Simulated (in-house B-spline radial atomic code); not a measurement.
RPA and G0W0 for the americium ion Am⁺, [Rn] 5f7 7s1, highest spin, as one setting changes: the share of exact exchange in the PBE hybrid start. A dash marks a level of low quasi-particle weight. Computed with a B-spline radial code for spherical atoms: all electrons, scalar-relativistic (spin-free one-electron X2C), finite nucleus, each spin shell either full or empty, empty states to l = 9 with an (l + 1/2)⁻⁴ tail; G0W0 by contour deformation at full frequency.

Without the two-electron picture change, the correlation of inner shells comes somewhat too large for so heavy an element.

RPA overbinds a lone outer s electron by self-correlation, and G0W0 tends to as well.

| share of exact exchange in the PBE hybrid start | mean-field level (eV) | G0W0 level (eV) | RPA correlation (Eh) |
| --- | --- | --- | --- |
| 0 | -9.427 | 7s up -12.348 | -8.7966 |
| 0.1 | -9.620 | 7s up -12.330 | -8.7294 |
| 0.2 | -9.813 | 7s up -12.289 | -8.6656 |
| 0.3 | -10.005 | 7s up -12.245 | -8.6044 |
| 0.4 | -10.197 | 7s up -12.199 | -8.5452 |
| 0.5 | -10.388 | 7s up -12.153 | -8.488 |
| 0.6 | -10.578 | 7s up -12.107 | -8.4325 |
| 0.7 | -10.767 | 7s up -12.062 | -8.3785 |
| 0.8 | ? | ? | ? |
| 0.9 | ? | ? | ? |
| 1 | -11.328 | 7s up -11.929 | -8.2246 |

Question: What belongs in the row for 0.9?

Answer: mean-field level (eV): -11.142; G0W0 level (eV): 7s up -11.973; RPA correlation (Eh): -8.2746.

Question: What belongs in the row for 0.8?

Answer: mean-field level (eV): -10.955; G0W0 level (eV): 7s up -12.017; RPA correlation (Eh): -8.3259.

Timing: 11 timed runs behind this took 24 to 35 s of wall time each (median 29 s), on one thread (processor not recorded).
